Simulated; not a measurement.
Ag(IH)(SiH3) (C3H7AgN2Si), 14 atoms. Hardware: 4 threads of Arm Neoverse V1 on a shared host.

In the def2 sets Ag takes a core potential; there is no spin–orbit coupling. Correlated methods freeze 10 core orbitals; core or outer-core shells of Ag are correlated, in sets that lack core-valence functions.

**Question.** How many basis functions does each of these runs have, and roughly what does it cost? PBE0-D4/def2-SVP, charge 0 singlet, energy, from earlier orbitals; MP2/def2-TZVP, charge 0 singlet, energy, from earlier orbitals; PBE-D4/def2-TZVP, charge 0 singlet, energy and forces, from earlier orbitals; PBE-D4/def2-SVP, charge 0 singlet, energy, from earlier orbitals; B3LYP-D4/def2-TZVP, charge 0 singlet, energy, from earlier orbitals; PBE-D4/def2-SVP, charge 0 singlet, relaxation, 5 steps; r2SCAN-D4/def2-TZVP, charge 0 singlet, energy, from earlier orbitals; revPBE-D4/def2-TZVP, charge 0 singlet, energy, from earlier orbitals; PBE0-D4/def2-TZVP, charge 0 singlet, energy, from earlier orbitals; HF/STO-3G, charge 0 singlet, energy; CCSD(T)/def2-SVP, charge 0 singlet, energy, from earlier orbitals; r2SCAN0-D4/def2-TZVP, charge 0 singlet, energy, from earlier orbitals.

**Answer.** Other jobs shared the machine, so times can vary by a factor of up to 3. A dash marks memory too small to be measured apart from the calling script's.

```csv
run,functions,fitting or Cholesky vectors,wall time,peak host memory (GiB)
"HF/STO-3G, charge 0 singlet, energy",68,892,0.6 s,–
"PBE-D4/def2-SVP, charge 0 singlet, energy, from earlier orbitals",154,1702,2 s,–
"PBE0-D4/def2-SVP, charge 0 singlet, energy, from earlier orbitals",154,1762,2.9 s,–
"revPBE-D4/def2-TZVP, charge 0 singlet, energy, from earlier orbitals",274,1763,3.4 s,–
"PBE-D4/def2-TZVP, charge 0 singlet, energy and forces, from earlier orbitals",274,1763,4.1 s,–
"B3LYP-D4/def2-TZVP, charge 0 singlet, energy, from earlier orbitals",274,1777,6 s,0.92
"MP2/def2-TZVP, charge 0 singlet, energy, from earlier orbitals",274,1956,6.5 s,0.81
"PBE0-D4/def2-TZVP, charge 0 singlet, energy, from earlier orbitals",274,1812,6.5 s,0.93
"r2SCAN-D4/def2-TZVP, charge 0 singlet, energy, from earlier orbitals",274,1763,7.5 s,–
"PBE-D4/def2-SVP, charge 0 singlet, relaxation, 5 steps",154,1702,8.5 s,–
"r2SCAN0-D4/def2-TZVP, charge 0 singlet, energy, from earlier orbitals",274,1812,9.5 s,0.97
"CCSD(T)/def2-SVP, charge 0 singlet, energy, from earlier orbitals",154,1584,77 s,1.7
```
